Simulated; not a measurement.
Results of a calculation; reference values are marked as such.
Species: the cobalt ion Co4+. Configuration: [Ar] 3d5. Level of theory: Dirac Kohn-Sham, LDA (Slater exchange, Perdew-Wang correlation), spin-unpolarised, spherical densities, point nucleus; open shells are shared between the two j in proportion to 2j + 1 (a radial shooting solver on a logarithmic mesh with Libxc functionals).

Normalised radial functions P(r) = r R(r) (large component), r in bohr:

```
   r/bohr * 2p1/2, o 3s1/2 (the largest magnitude, 2.04, reaches the edge; | marks zero, & curves that meet)
 0.004274                             * o
  0.00539                             * o
 0.006853                             *  o
 0.008642                             |* o
  0.01099                             |*  o
  0.01385                             |*  o
  0.01761                             | *  o
  0.02239                             |  * o
  0.02824                             |    &
   0.0359                             |    o *
  0.04527                             |   o    *
  0.05755                             | o          *
  0.07316                             o                *
  0.09226                          o  |                    *
   0.1173                       o     |                       *
   0.1479                    o        |                          *
    0.188                    o        |                          *
    0.239                      o      |                       *
   0.3015                            o|                  *
   0.3832                             |     o      *
   0.4833                             |      *     o
   0.6144                             |  *             o
   0.7748                             |*              o
    0.985                             *           o
    1.252                             *      o
    1.579                             *  o
    2.007                             *o
    2.532                             &
    3.218                             &
```

2p1/2: eigenvalue -842.46 eV, 0 radial nodes, <r> = 0.223 bohr, 90 % of the charge inside 0.366 bohr. 3s1/2: eigenvalue -162.09 eV, 2 radial nodes at r = 0.0732, 0.313 bohr, <r> = 0.762 bohr, 90 % of the charge inside 1.14 bohr.

Timing: the calculation behind this took 0.1 s of wall time on one thread (processor not recorded).
